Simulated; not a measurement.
Reactions of `[SiH3]C1CC1`.

Program: an electronic-structure code. Geometries: PBE0-D4/def2-TZVP. ΔE: electronic, gas phase. CBS: MP2 limit from def2 TZ/QZ plus the TZ coupled-cluster correction, frozen cores. This one scheme is used for every species. Functionals use def2-TZVPP. For Br, Ga, Ge outer-core shells are correlated without core-valence functions, which leaves a few kJ/mol of doubt a bond. Scalar relativity is left out up to krypton. Each species was taken in one conformer, which may not be the lowest.

```tsv
reaction	ωB97X-V (kJ/mol)	ωB97M-V (kJ/mol)	HF/CBS(def2) (kJ/mol)	CCSD/CBS(def2) (kJ/mol)
`[SiH3]C1CC1` + `C=C[CH2][GaH2]` → `[SiH3][CH2][GaH2]` + `C=CC1CC1`	-18	-15	-40	-18
`[SiH3]C1CC1` + `S=[CH][GeH3]` → `[SiH3][C](=S)[GeH3]` + `C1CC1`	5	5	9	4
`[SiH3]C1CC1` + `[CH3][Al]([F])[CH2]F` → `C[SiH2]C1CC1` + `F[CH2][AlH][F]`	11	12	9	11
`[SiH3]C1CC1` + `N[SiH](F)Br` → `F[SiH](Br)N[SiH3]` + `C1CC1`	-52	-51	-64	-54
`[SiH3]C1CC1` + `O[SiH2]F` → `F[SiH2]O[SiH3]` + `C1CC1`	-101	-100	-130	-105
`[SiH3]C1CC1` + `[SiH3][NH][AlH][Cl]` → `[SiH3][N]([SiH3])[AlH][Cl]` + `C1CC1`	-53	-54	-57	-54
`[SiH3]C1CC1` + `[OH][Al]([SH])[Cl]` → `[SiH3][O][Al]([SH])[Cl]` + `C1CC1`	-106	-104	-136	-109
`[SiH3]C1CC1` + NH₃ → `NC1CC1` + SiH₄	58	62	52	65
`[SiH3]C1CC1` + `[OH][Al]([OH])[F]` → `[OH][Al]([F])[O][SiH3]` + `C1CC1`	-106	-104	-137	-110
```

Task: Give the CCSD(T)/CBS values in the same order. (Estimate.)

Result: Computed: -13, 3, 11, -52, -101, -54, -105, 67, -105 kJ/mol.

Largest T1 diagnostic: 0.014, for `[SiH3][C](=S)[GeH3]`.

Wall-clock times of runs on species here (4 to 15 atoms): PBE0-D4/def2-TZVPP single point (23 runs), 0.45 to 9.5 s each on 2 to 4 threads, plus one NVIDIA H100 GPU for one of the runs; PBE0-D4/def2-TZVP vibrational analysis (19 runs), 7.5 s to 3.2 min each on 2 to 4 threads, plus one NVIDIA H100 GPU for one of the runs. They ran on various AMD EPYC, Arm Neoverse and Intel Xeon processors (where recorded). Some hosts and some GPUs were shared, so the times are rough. The program was a development build.
